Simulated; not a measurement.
C9H13CuO2⁻, that is Cu(acac)(C2Me2) with one electron more. Total charge -1; doublet. Geometry PBE-D4/def2-SVP, that of the neutral singlet; atoms count from 1.

```xyz
25

Cu   -0.274    0.777    0.073
O     0.631   -0.120   -1.399
C     0.980   -1.349   -1.317
C     1.684   -1.920   -2.536
C     0.776   -2.203   -0.205
C     0.152   -1.859    1.019
C     0.031   -2.934    2.085
O    -0.336   -0.715    1.323
H     2.734   -2.182   -2.292
H     1.191   -2.850   -2.885
H     1.680   -1.173   -3.350
H     1.140   -3.237   -0.302
H    -0.619   -3.762    1.734
H    -0.404   -2.499    3.003
H     1.021   -3.377    2.320
C    -1.102    2.393    0.818
C    -1.731    2.547    2.139
C    -0.679    2.650   -0.350
C    -0.361    3.376   -1.590
H    -1.029    2.265    2.951
H    -2.060    3.594    2.308
H    -2.614    1.883    2.238
H    -0.771    4.407   -1.568
H    -0.774    2.852   -2.475
H     0.736    3.439   -1.741
```

The highest occupied level of the charge -1 doublet lies above zero (up to 2.78 eV). By energy differences it is unbound by 1.11 eV (vertical, against the charge 0 singlet, at PBE0-D4/def2-SVP) and held by the finite basis.

Q: Estimate the Mulliken populations from the PBE0/def2-SVP orbitals of the program.

A: 
```
atom  charge (e)  spin (α − β)  d electrons
 Cu1        0.38          0.00         9.54
  O2       -0.49          0.14            –
  C3        0.05          0.47            –
  C4       -0.03         -0.05            –
  C5       -0.19         -0.25            –
  C6        0.05          0.47            –
  C7       -0.03         -0.05            –
  O8       -0.49          0.14            –
  H9        0.00          0.03            –
 H10        0.00          0.02            –
 H11       -0.01          0.00            –
 H12       -0.08          0.01            –
 H13       -0.01          0.03            –
 H14       -0.01          0.00            –
 H15        0.00          0.02            –
 C16       -0.22          0.01            –
 C17        0.02          0.00            –
 C18       -0.22          0.01            –
 C19        0.02          0.00            –
 H20        0.06          0.00            –
 H21        0.02          0.01            –
 H22        0.06          0.00            –
 H23        0.02          0.00            –
 H24        0.06          0.00            –
 H25        0.06          0.00            –
```
Mulliken values depend strongly on the basis.

Q: Where does the spin sit?

A: Summed by element: Cu 0.00, O 0.27, C 0.61, H 0.12, of 1 unpaired in all. Largest on single atoms: C6 0.47, C3 0.47, C5 -0.25.

Q: And the Mayer bond orders between heavy atoms (over 0.3)?

A: Cu1–O2 0.53 (1.95 Å); Cu1–O8 0.53 (1.95 Å); Cu1–C16 0.60 (1.96 Å); Cu1–C18 0.59 (1.96 Å); O2–C3 1.35 (1.28 Å); C3–C4 1.05 (1.52 Å); C3–C5 1.32 (1.42 Å); C5–C6 1.32 (1.42 Å); C6–C7 1.05 (1.52 Å); C6–O8 1.35 (1.28 Å); C16–C17 1.13 (1.47 Å); C16–C18 2.13 (1.27 Å); C18–C19 1.13 (1.47 Å).
